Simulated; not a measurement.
A set of 12 reactions (redistribution), with CCSD(T)/CBS values in kJ/mol:

```
                                                                                             reaction     ΔE
                    `C[Se][GeH2][Cl]` + `C[SiH2][GeH2][OH]` → `C[SiH2][GeH2][Cl]` + `C[Se][GeH2][OH]`  -13.6
   `[OH][Al]1[CH2][SiH]1O` + `N[SiH]([SiH3])[SiH3]` → `O[SiH]1[CH2][AlH]1` + `N[Si](O)([SiH3])[SiH3]`   42.6
    `[NH2][Y]([NH2])[O][SiH3]` + `C=C[Si](O)(Cl)Cl` → `[NH2][Y]([NH2])[Cl]` + `C=C[Si](O)(Cl)O[SiH3]`  -66.5
                                          `N[Si](O)(S)Cl` + `CB(Cl)Br` → `C[Si](O)(S)Cl` + `NB(Cl)Br`  -56.9
                                        `N[Si](O)(S)Cl` + `C=CB(F)CC` → `C=C[Si](N)(O)Cl` + `CCB(F)S`    2.0
                                        `CB[BH][GaH2]` + `C[SiH](N)N` → `CB[SiH](N)N` + `C[BH][GaH2]`   50.6
                                `N[SiH2]B(O)O` + `C[CH2][AlH][TeH]` → `N[SiH2][AlH][TeH]` + `CCB(O)O`  -29.8
                                  `C[Si](O)(F)S` + `O[Si]1(Cl)CO1` → `C[Si](O)(O)S` + `F[Si]1(Cl)CO1`    9.7
                                  `C[Se][SiH2]N` + `C[SiH2][AsH]O` → `N[SiH2][AsH]O` + `C[SiH2][Se]C`    9.0
                   `C[Si](O)(F)S` + `[CH3][GeH]([NH2])[F]` → `C[Si](O)(F)F` + `[CH3][GeH]([NH2])[SH]`  -72.8
`[NH2][Y]([NH2])[O][SiH3]` + `[OH][Al]([Cl])[Br]` → `[NH2][Y]([NH2])[OH]` + `[SiH3][O][Al]([Cl])[Br]`    6.9
                       `C[Si](O)(F)S` + `[NH2][Ga]([F])[Cl]` → `C[Si](O)(F)Cl` + `[NH2][Ga]([F])[SH]`  -27.3
```

Isolated molecules relaxed with PBE0-D4/def2-TZVP; ΔE leaves out vibrations. CCSD(T)/CBS is the MP2 limit (def2-TZVPP, def2-QZVPP) plus CCSD(T) − MP2 in def2-TZVPP, frozen cores. DFT in def2-TZVPP. B3LYP here is the variant with VWN-RPA as its local correlation; programs differ in this. def2 core potentials past Kr. For As, Br, Ga, Ge, Se, Te, Y outer-core shells are correlated without core-valence functions, which leaves a few kJ/mol of doubt a bond. Scalar relativity is left out up to krypton. Each species was taken in one conformer, which may not be the lowest.

Question: Give the mean, mean absolute and largest difference (level minus CCSD(T)/CBS, kJ/mol) for: PBE-D4, r2SCAN-D4, B3LYP-D4, ωB97M-V, PBE, r2SCAN, PBE0, B3LYP, SCS-MP2/def2-TZVPP, CCSD/def2-TZVPP, CCSD(T)/def2-TZVPP, MP2/def2-QZVPP, MP2/CBS(def2), CCSD/CBS(def2). (An estimate is asked.)

Answer: Computed: 
```
             level  mean  mean absolute  largest
            PBE-D4   1.5            3.4     11.0
         r2SCAN-D4   0.7            2.0      8.2
          B3LYP-D4  -0.1            1.8      4.1
           ωB97M-V   0.7            2.2      5.3
               PBE   1.7            3.7     12.3
            r2SCAN   0.8            2.0      8.4
              PBE0   0.4            2.3     -5.9
             B3LYP   0.2            1.4      3.9
SCS-MP2/def2-TZVPP   0.3            1.3      2.7
   CCSD/def2-TZVPP  -0.8            1.4     -4.0
CCSD(T)/def2-TZVPP  -0.2            1.0     -3.5
    MP2/def2-QZVPP   1.1            1.5      5.1
     MP2/CBS(def2)   1.1            1.6      5.2
    CCSD/CBS(def2)  -0.6            1.1     -3.5
```

The largest T1 diagnostic in the set is 0.014, for `CB[BH][GaH2]` (customary mark 0.02).

CCSD(T)/CBS is a level of theory with its own doubt, and the functionals carry their triple-zeta basis error, so these figures describe this set and don't rank the functionals.

Wall times of runs on species here (5 to 14 atoms): PBE-D4/def2-TZVPP single point (44 runs), 1 to 11 s each on 2 to 4 threads, plus one NVIDIA H100 GPU for 4 of the runs; B3LYP-D4/def2-TZVPP single point (44 runs), 1.9 to 14 s each on 2 to 4 threads, plus one NVIDIA H100 GPU for 4 of the runs; B97M-V/def2-TZVPP single point (33 runs), 2.7 to 25 s each on 2 to 4 threads, plus one NVIDIA H100 GPU for one of the runs; MP2/def2-QZVPP single point (41 runs), 3.8 to 60 s each on 2 to 4 threads, plus one NVIDIA H100 GPU for 4 of the runs; PBE0-D4/def2-TZVP relaxation (44 runs), 10 s to 4 min each on 2 to 4 threads, plus one NVIDIA H100 GPU for 4 of the runs; CCSD(T)/def2-TZVPP single point (44 runs), 3.2 s to 19 min each on 2 to 4 threads, plus one NVIDIA H100 GPU for 7 of the runs. They ran on various AMD EPYC, Arm Neoverse and Intel Xeon processors (where recorded). Some hosts and some GPUs were shared, and the program was a development build.
